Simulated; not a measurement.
The numbers below are computed, except where a source is named.
All-electron atom: Am4+ in [Hg] 5f6 6p5 (not the ground configuration).

Code: a radial shooting solver on a logarithmic mesh with Libxc functionals. Model: scalar-relativistic Kohn-Sham, PW91, spin-polarised, spherical densities, finite nucleus; open shells are filled with parallel spins first (spin-orbit coupling, left out, can overturn this in heavy ions); Fermi nuclear charge, rms radius 5.9048 fm.

Energy parts (hartree):
part                       energy
total                 -30365.1916
kinetic                36155.6165
electron-nucleus      -77135.4693
Hartree                11116.0966
exchange-correlation    -501.4353

Orbitals (lengths in bohr, moments of r in powers of bohr; <r^-3> diverges for s and p1/2; r(max) is where P^2 peaks; r(90%) holds 90 % of the orbital's charge):
orbital,occ.,eigenvalue (hartree),r(max),r(90%),<r^-3>
1s up,1,-4610.222,0.007663,0.0242,-
1s down,1,-4610.221,0.007663,0.0242,-
2s up,1,-874.0497,0.04596,0.0854,-
2s down,1,-874.0482,0.04596,0.0854,-
2p up,3,-718.5872,0.03962,0.0840,54520
2p down,3,-718.5853,0.03962,0.0840,54520
3s up,1,-224.1151,0.1303,0.207,-
3s down,1,-224.0886,0.1303,0.207,-
3p up,3,-181.2712,0.1339,0.218,13390
3p down,3,-181.2434,0.1338,0.218,13390
3d up,5,-145.7819,0.1096,0.206,1444
3d down,5,-145.7599,0.1096,0.206,1444
4s up,1,-59.28582,0.2896,0.435,-
4s down,1,-59.26759,0.2897,0.435,-
4p up,3,-45.29884,0.3110,0.474,3582
4p down,3,-45.28327,0.3111,0.474,3581
4d up,5,-31.81401,0.3138,0.503,354.5
4d down,5,-31.79683,0.3138,0.503,354.4
4f up,7,-17.75775,0.2708,0.515,80.34
4f down,7,-17.73138,0.2709,0.515,80.34
5s up,1,-14.53370,0.5971,0.884,-
5s down,1,-14.44733,0.5962,0.881,-
5p up,3,-10.14595,0.6650,1.00,876.5
5p down,3,-10.03425,0.6635,1.00,885.3
5d up,5,-5.68064,0.7474,1.20,71.64
5d down,5,-5.54371,0.7447,1.19,72.63
5f up,6,-1.63504,0.9454,1.88,8.239
5f down,0,-1.48338,0.9401,1.93,8.184
6s up,1,-3.39946,1.254,1.91,-
6s down,1,-3.24485,1.256,1.93,-
6p up,3,-2.30049,1.488,2.32,155.4
6p down,2,-2.17173,1.500,2.37,147.8

The highest occupied level is 5f up at -44.492 eV. The electron density at the nucleus is 8.753e+06 e/bohr^3 (large components only). The density falls to 0.001 e/bohr^3 at r = 3.33 bohr. Spin moment in Bohr magnetons: 7.

The calculation behind this needed 0.44 s (wall time) on one thread (processor not recorded).
